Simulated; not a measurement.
C$_{4}$H$_{10}$N, charge -1, singlet, at a GFN2-xTB geometry of the parent state (a state made from the parent by changing its charge) (a gas-phase anion, which may not be bound at this level); MP2/STO-3G.

Here is a job for the program.
Input:
```yaml
crystal:
  periodic: [false, false, false]
  atoms:
    - {symbol: C, position_ang: [0.19015195, 1.21024700, -0.90299999]}
    - {symbol: C, position_ang: [0.03242255, 0.04208387, 0.08152079]}
    - {symbol: C, position_ang: [0.52550450, -1.26421204, -0.61543363]}
    - {symbol: C, position_ang: [-1.44634897, -0.16396132, 0.45490665]}
    - {symbol: N, position_ang: [0.77388566, 0.15688990, 1.26245358]}
    - {symbol: H, position_ang: [-0.40178292, 1.04011783, -1.79922751]}
    - {symbol: H, position_ang: [-0.14568609, 2.13415615, -0.43541975]}
    - {symbol: H, position_ang: [1.23304723, 1.32920529, -1.19355765]}
    - {symbol: H, position_ang: [0.43150083, -2.09978383, 0.07115875]}
    - {symbol: H, position_ang: [-0.08013764, -1.44392391, -1.49952948]}
    - {symbol: H, position_ang: [1.56825145, -1.15958780, -0.90388770]}
    - {symbol: H, position_ang: [-1.52798287, -0.95846955, 1.19019740]}
    - {symbol: H, position_ang: [-1.84204757, 0.74969235, 0.89091934]}
    - {symbol: H, position_ang: [-2.02909234, -0.42089903, -0.42560978]}
    - {symbol: H, position_ang: [1.56635023, 0.78631822, 1.15981821]}
basis:
  gaussian:
    orbitals: STO-3G
total_charge: -1
magnetization: {spin_polarized: false}
correlation: {method: mp2}
```

Question: Predict the main parts of the log of this run.

Answer: 
```
Functional definition: HF
495 factors; integrals over basis functions are off by at most 3.5e-5 eV
mean field evaluation 1: about -5680.8396 eV, gradient 3.3e1 eV
mean field evaluation 2: about -5681.2177 eV, gradient 3.3e1 eV
mean field evaluation 4: about -5684.9021 eV, gradient 2.0e0 eV
mean field evaluation 8: about -5684.9194 eV, gradient 4.4e-2 eV
mean field -5684.91939858 eV, -208.9169345210 hartree, gradient 1.1e-6 eV, S^2 0.000000; 0 other end points of the search recorded, 0 dependent functions left out
5 core orbitals not correlated
reference -5684.91939858 eV, -208.9169345210 hartree; 16, 16 occupied and 14, 14 virtual orbitals, 495 factors
second order -6.47911709 eV of doubles, -0.00000000 eV of singles
Total energy: -5691.39851567 eV, -209.1550376824 hartree
```
